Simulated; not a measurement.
**Molecular dynamics of ClH5OSn**

Input file:

```yaml
crystal:
  periodic: [false, false, false]
  atoms:
    - { symbol: Sn, position_ang: [0.079278, 0.050273, -0.044018] }
    - { symbol: O, position_ang: [-0.073494, 0.206807, 2.143838] }
    - { symbol: H, position_ang: [-0.923558, 0.346867, 2.613293] }
    - { symbol: Cl, position_ang: [2.054543, -0.421668, -1.307067] }
    - { symbol: H, position_ang: [-0.838982, 1.317214, -0.774429] }
    - { symbol: H, position_ang: [-0.682185, -1.502732, -0.059] }
    - { symbol: H, position_ang: [1.268704, 1.437627, 0.968567] }
    - { symbol: H, position_ang: [0.722993, 1.124211, 1.734515] }
basis:
  gaussian: { orbitals: def2-SVP }
hamiltonian:
  xc: pbe
md:
  timestep: 0.5
  n_steps: 200
  ensemble: nve
  temperature: 300.0
  initial_velocities: maxwell_boltzmann
  seed: 10969
```

Command:

```bash
$ dft run input.yaml --threads 1 --pin off --max-ram 2048MiB --backend cpu --events-out ev --progress --plain --runs-dir out
```

It starts at the highest image of a converged band, a first-order saddle point between two minima.

Output, in part (one step line in 3, the closing report, with atoms numbered from 0):

```
md step     0: t =     0.00 fs  T =   300.0 K  F+E_penalty+E_count = -20468.25678456 eV  E_kin = 0.232668 eV  conserved = -20468.02411656 eV  (26 SCF iters)
md step     3: t =     1.50 fs  T =   225.6 K  F+E_penalty+E_count = -20468.19787431 eV  E_kin = 0.174982 eV  conserved = -20468.02289270 eV  (29 SCF iters)
md step     6: t =     3.00 fs  T =   152.9 K  F+E_penalty+E_count = -20468.14092672 eV  E_kin = 0.118582 eV  conserved = -20468.02234481 eV  (30 SCF iters)
md step     9: t =     4.50 fs  T =   169.9 K  F+E_penalty+E_count = -20468.15508958 eV  E_kin = 0.131760 eV  conserved = -20468.02332968 eV  (29 SCF iters)
md step    12: t =     6.00 fs  T =   148.6 K  F+E_penalty+E_count = -20468.13826116 eV  E_kin = 0.115217 eV  conserved = -20468.02304462 eV  (29 SCF iters)
md step    15: t =     7.50 fs  T =   147.1 K  F+E_penalty+E_count = -20468.13645833 eV  E_kin = 0.114056 eV  conserved = -20468.02240223 eV  (29 SCF iters)
md step    18: t =     9.00 fs  T =   219.6 K  F+E_penalty+E_count = -20468.19436670 eV  E_kin = 0.170338 eV  conserved = -20468.02402916 eV  (28 SCF iters)
md step    21: t =    10.50 fs  T =   166.1 K  F+E_penalty+E_count = -20468.15169304 eV  E_kin = 0.128816 eV  conserved = -20468.02287662 eV  (28 SCF iters)
md step    24: t =    12.00 fs  T =   123.8 K  F+E_penalty+E_count = -20468.11816227 eV  E_kin = 0.096004 eV  conserved = -20468.02215812 eV  (28 SCF iters)
md step    27: t =    13.50 fs  T =   201.2 K  F+E_penalty+E_count = -20468.17936585 eV  E_kin = 0.156045 eV  conserved = -20468.02332039 eV  (27 SCF iters)
md step    30: t =    15.00 fs  T =   239.0 K  F+E_penalty+E_count = -20468.20877290 eV  E_kin = 0.185394 eV  conserved = -20468.02337857 eV  (28 SCF iters)
md step    33: t =    16.50 fs  T =   256.1 K  F+E_penalty+E_count = -20468.22077869 eV  E_kin = 0.198640 eV  conserved = -20468.02213887 eV  (29 SCF iters)
md step    36: t =    18.00 fs  T =   387.3 K  F+E_penalty+E_count = -20468.32401602 eV  E_kin = 0.300356 eV  conserved = -20468.02365992 eV  (28 SCF iters)
md step    39: t =    19.50 fs  T =   457.1 K  F+E_penalty+E_count = -20468.37754414 eV  E_kin = 0.354479 eV  conserved = -20468.02306479 eV  (28 SCF iters)
md step    42: t =    21.00 fs  T =   513.7 K  F+E_penalty+E_count = -20468.42121003 eV  E_kin = 0.398399 eV  conserved = -20468.02281135 eV  (27 SCF iters)
md step    45: t =    22.50 fs  T =   640.4 K  F+E_penalty+E_count = -20468.51944415 eV  E_kin = 0.496674 eV  conserved = -20468.02276988 eV  (27 SCF iters)
md step    48: t =    24.00 fs  T =   815.0 K  F+E_penalty+E_count = -20468.65618042 eV  E_kin = 0.632047 eV  conserved = -20468.02413366 eV  (27 SCF iters)
md step    51: t =    25.50 fs  T =   907.9 K  F+E_penalty+E_count = -20468.72683475 eV  E_kin = 0.704159 eV  conserved = -20468.02267599 eV  (27 SCF iters)
md step    54: t =    27.00 fs  T =  1047.8 K  F+E_penalty+E_count = -20468.83634839 eV  E_kin = 0.812650 eV  conserved = -20468.02369857 eV  (27 SCF iters)
md step    57: t =    28.50 fs  T =  1126.7 K  F+E_penalty+E_count = -20468.89761475 eV  E_kin = 0.873826 eV  conserved = -20468.02378876 eV  (27 SCF iters)
md step    60: t =    30.00 fs  T =  1112.4 K  F+E_penalty+E_count = -20468.88530682 eV  E_kin = 0.862727 eV  conserved = -20468.02257966 eV  (26 SCF iters)
md step    63: t =    31.50 fs  T =  1195.1 K  F+E_penalty+E_count = -20468.95001333 eV  E_kin = 0.926876 eV  conserved = -20468.02313703 eV  (27 SCF iters)
md step    66: t =    33.00 fs  T =  1276.4 K  F+E_penalty+E_count = -20469.01437036 eV  E_kin = 0.989903 eV  conserved = -20468.02446783 eV  (26 SCF iters)
md step    69: t =    34.50 fs  T =  1224.4 K  F+E_penalty+E_count = -20468.97136693 eV  E_kin = 0.949561 eV  conserved = -20468.02180632 eV  (26 SCF iters)
md step    72: t =    36.00 fs  T =  1334.1 K  F+E_penalty+E_count = -20469.05886222 eV  E_kin = 1.034636 eV  conserved = -20468.02422581 eV  (27 SCF iters)
md step    75: t =    37.50 fs  T =  1318.4 K  F+E_penalty+E_count = -20469.04665418 eV  E_kin = 1.022520 eV  conserved = -20468.02413443 eV  (26 SCF iters)
md step    78: t =    39.00 fs  T =  1194.6 K  F+E_penalty+E_count = -20468.94825836 eV  E_kin = 0.926447 eV  conserved = -20468.02181145 eV  (26 SCF iters)
md step    81: t =    40.50 fs  T =  1237.9 K  F+E_penalty+E_count = -20468.98402472 eV  E_kin = 0.960038 eV  conserved = -20468.02398634 eV  (26 SCF iters)
md step    84: t =    42.00 fs  T =  1201.4 K  F+E_penalty+E_count = -20468.95517953 eV  E_kin = 0.931737 eV  conserved = -20468.02344233 eV  (26 SCF iters)
md step    87: t =    43.50 fs  T =  1155.5 K  F+E_penalty+E_count = -20468.91832860 eV  E_kin = 0.896189 eV  conserved = -20468.02213983 eV  (26 SCF iters)
md step    90: t =    45.00 fs  T =  1227.6 K  F+E_penalty+E_count = -20468.97686306 eV  E_kin = 0.952072 eV  conserved = -20468.02479082 eV  (27 SCF iters)
md step    93: t =    46.50 fs  T =  1142.6 K  F+E_penalty+E_count = -20468.90883795 eV  E_kin = 0.886190 eV  conserved = -20468.02264787 eV  (27 SCF iters)
md step    96: t =    48.00 fs  T =  1101.3 K  F+E_penalty+E_count = -20468.87720892 eV  E_kin = 0.854098 eV  conserved = -20468.02311083 eV  (26 SCF iters)
md step    99: t =    49.50 fs  T =  1121.0 K  F+E_penalty+E_count = -20468.89232063 eV  E_kin = 0.869373 eV  conserved = -20468.02294808 eV  (26 SCF iters)
md step   102: t =    51.00 fs  T =  1175.4 K  F+E_penalty+E_count = -20468.93497399 eV  E_kin = 0.911575 eV  conserved = -20468.02339867 eV  (26 SCF iters)
md step   105: t =    52.50 fs  T =  1231.8 K  F+E_penalty+E_count = -20468.97835065 eV  E_kin = 0.955371 eV  conserved = -20468.02297917 eV  (27 SCF iters)
md step   108: t =    54.00 fs  T =  1320.9 K  F+E_penalty+E_count = -20469.04784611 eV  E_kin = 1.024453 eV  conserved = -20468.02339356 eV  (26 SCF iters)
md step   111: t =    55.50 fs  T =  1386.7 K  F+E_penalty+E_count = -20469.09964591 eV  E_kin = 1.075500 eV  conserved = -20468.02414622 eV  (26 SCF iters)
md step   114: t =    57.00 fs  T =  1349.6 K  F+E_penalty+E_count = -20469.06935170 eV  E_kin = 1.046660 eV  conserved = -20468.02269131 eV  (27 SCF iters)
md step   117: t =    58.50 fs  T =  1387.4 K  F+E_penalty+E_count = -20469.09874377 eV  E_kin = 1.076002 eV  conserved = -20468.02274167 eV  (26 SCF iters)
md step   120: t =    60.00 fs  T =  1482.6 K  F+E_penalty+E_count = -20469.17429088 eV  E_kin = 1.149817 eV  conserved = -20468.02447419 eV  (26 SCF iters)
md step   123: t =    61.50 fs  T =  1444.4 K  F+E_penalty+E_count = -20469.14228036 eV  E_kin = 1.120255 eV  conserved = -20468.02202567 eV  (26 SCF iters)
md step   126: t =    63.00 fs  T =  1525.9 K  F+E_penalty+E_count = -20469.20772805 eV  E_kin = 1.183422 eV  conserved = -20468.02430600 eV  (26 SCF iters)
md step   129: t =    64.50 fs  T =  1489.8 K  F+E_penalty+E_count = -20469.17937614 eV  E_kin = 1.155440 eV  conserved = -20468.02393597 eV  (26 SCF iters)
md step   132: t =    66.00 fs  T =  1354.0 K  F+E_penalty+E_count = -20469.07201444 eV  E_kin = 1.050130 eV  conserved = -20468.02188448 eV  (26 SCF iters)
md step   135: t =    67.50 fs  T =  1406.0 K  F+E_penalty+E_count = -20469.11406372 eV  E_kin = 1.090440 eV  conserved = -20468.02362374 eV  (26 SCF iters)
md step   138: t =    69.00 fs  T =  1411.2 K  F+E_penalty+E_count = -20469.11838908 eV  E_kin = 1.094450 eV  conserved = -20468.02393862 eV  (27 SCF iters)
md step   141: t =    70.50 fs  T =  1349.4 K  F+E_penalty+E_count = -20469.06855583 eV  E_kin = 1.046553 eV  conserved = -20468.02200330 eV  (27 SCF iters)
md step   144: t =    72.00 fs  T =  1409.4 K  F+E_penalty+E_count = -20469.11746648 eV  E_kin = 1.093051 eV  conserved = -20468.02441555 eV  (26 SCF iters)
md step   147: t =    73.50 fs  T =  1326.9 K  F+E_penalty+E_count = -20469.05213192 eV  E_kin = 1.029098 eV  conserved = -20468.02303416 eV  (26 SCF iters)
md step   150: t =    75.00 fs  T =  1257.5 K  F+E_penalty+E_count = -20468.99796143 eV  E_kin = 0.975297 eV  conserved = -20468.02266489 eV  (26 SCF iters)
md step   153: t =    76.50 fs  T =  1275.8 K  F+E_penalty+E_count = -20469.01283848 eV  E_kin = 0.989444 eV  conserved = -20468.02339488 eV  (26 SCF iters)
md step   156: t =    78.00 fs  T =  1308.1 K  F+E_penalty+E_count = -20469.03769541 eV  E_kin = 1.014547 eV  conserved = -20468.02314802 eV  (26 SCF iters)
md step   159: t =    79.50 fs  T =  1346.1 K  F+E_penalty+E_count = -20469.06727136 eV  E_kin = 1.043981 eV  conserved = -20468.02329032 eV  (26 SCF iters)
md step   162: t =    81.00 fs  T =  1373.8 K  F+E_penalty+E_count = -20469.08854881 eV  E_kin = 1.065460 eV  conserved = -20468.02308855 eV  (26 SCF iters)
md step   165: t =    82.50 fs  T =  1411.7 K  F+E_penalty+E_count = -20469.11855409 eV  E_kin = 1.094841 eV  conserved = -20468.02371348 eV  (26 SCF iters)
md step   168: t =    84.00 fs  T =  1372.3 K  F+E_penalty+E_count = -20469.08763724 eV  E_kin = 1.064269 eV  conserved = -20468.02336854 eV  (26 SCF iters)
md step   171: t =    85.50 fs  T =  1358.0 K  F+E_penalty+E_count = -20469.07512350 eV  E_kin = 1.053191 eV  conserved = -20468.02193250 eV  (26 SCF iters)
md step   174: t =    87.00 fs  T =  1495.5 K  F+E_penalty+E_count = -20469.18451240 eV  E_kin = 1.159820 eV  conserved = -20468.02469203 eV  (26 SCF iters)
md step   177: t =    88.50 fs  T =  1477.2 K  F+E_penalty+E_count = -20469.16821861 eV  E_kin = 1.145681 eV  conserved = -20468.02253778 eV  (26 SCF iters)
md step   180: t =    90.00 fs  T =  1524.6 K  F+E_penalty+E_count = -20469.20522437 eV  E_kin = 1.182424 eV  conserved = -20468.02280003 eV  (26 SCF iters)
md step   183: t =    91.50 fs  T =  1606.9 K  F+E_penalty+E_count = -20469.27117081 eV  E_kin = 1.246226 eV  conserved = -20468.02494462 eV  (26 SCF iters)
md step   186: t =    93.00 fs  T =  1482.4 K  F+E_penalty+E_count = -20469.17177139 eV  E_kin = 1.149691 eV  conserved = -20468.02208030 eV  (26 SCF iters)
md step   189: t =    94.50 fs  T =  1493.1 K  F+E_penalty+E_count = -20469.18123921 eV  E_kin = 1.157954 eV  conserved = -20468.02328535 eV  (26 SCF iters)
md step   192: t =    96.00 fs  T =  1538.0 K  F+E_penalty+E_count = -20469.21671798 eV  E_kin = 1.192780 eV  conserved = -20468.02393752 eV  (26 SCF iters)
md step   195: t =    97.50 fs  T =  1492.5 K  F+E_penalty+E_count = -20469.17999558 eV  E_kin = 1.157524 eV  conserved = -20468.02247205 eV  (26 SCF iters)
md step   198: t =    99.00 fs  T =  1527.6 K  F+E_penalty+E_count = -20469.20862856 eV  E_kin = 1.184738 eV  conserved = -20468.02389074 eV  (26 SCF iters)
md step   200: t =   100.00 fs  T =  1515.9 K  F+E_penalty+E_count = -20469.20025670 eV  E_kin = 1.175678 eV  conserved = -20468.02457867 eV  (26 SCF iters)
Total energy: -20469.20030757 eV, -752.2292367810 hartree
Atom 0 at    -0.093809     0.025014    -0.099401 Å, force     0.343381    -0.419668    -1.726645 eV/Å
Atom 1 at     0.311380    -0.128343     1.787302 Å, force    -0.201602    -0.000334     1.507806 eV/Å
Atom 2 at     1.278235    -0.133428     1.890198 Å, force     0.251653    -0.044201     0.035132 eV/Å
Atom 3 at     2.133602    -0.396116    -0.933406 Å, force    -0.212576     0.276962    -0.035004 eV/Å
Atom 4 at    -0.689003     1.589500    -0.526236 Å, force     0.022389    -0.037008     0.029599 eV/Å
Atom 5 at    -0.871712    -1.394278    -0.726902 Å, force    -0.203234     0.224223     0.189239 eV/Å
Atom 6 at     5.676927     4.669565     1.533751 Å, force     0.040307    -0.979299     0.246784 eV/Å
Atom 7 at     5.647482     5.387376     1.352255 Å, force    -0.040318     0.979327    -0.246912 eV/Å
Dipole moment:    -0.348778     0.160165    -0.045836 e Å
```

All steps were run. The conserved energy stayed within 0.3 meV per atom of its start (net change -0.058 meV per atom), so the integration is sound. The kinetic energy rose, since the run started high on the potential surface and went downhill. It ends in pieces (ClH3OSn + H2), so much of that is their flight and rotation, not heat. A run of 0.1 ps of so small a system gives no equilibrium averages. The orbitals stay closed-shell, which can raise the energy where a bond breaks towards radicals; this wasn't checked here.

Between its relaxed ends the band would form Sn1–H7, O2–H8 and break Sn1–O2, H7–H8. These pairs go: Sn1–H7 2.09 → 7.59 Å, O2–H8 1.28 → 7.69 Å, Sn1–O2 2.20 → 1.94 Å, H7–H8 0.99 → 0.74 Å. In the last frame they stand as before the step (other bonds may differ from the relaxed reactants and products). It ends as ClH3OSn + H2. Pairs count as bonded within 1.25 times the sum of covalent radii (0.12 Å more for H–H).

Last frame:

```xyz
8
Properties=species:S:1:pos:R:3
Sn -0.094 0.025 -0.099
O 0.311 -0.128 1.787
H 1.278 -0.133 1.890
Cl 2.134 -0.396 -0.933
H -0.689 1.589 -0.526
H -0.872 -1.394 -0.727
H 5.677 4.670 1.534
H 5.647 5.387 1.352
```

Run time: 7.2 min on 1 thread of Arm Neoverse V1, on a shared host, peak memory 0.11 GiB.
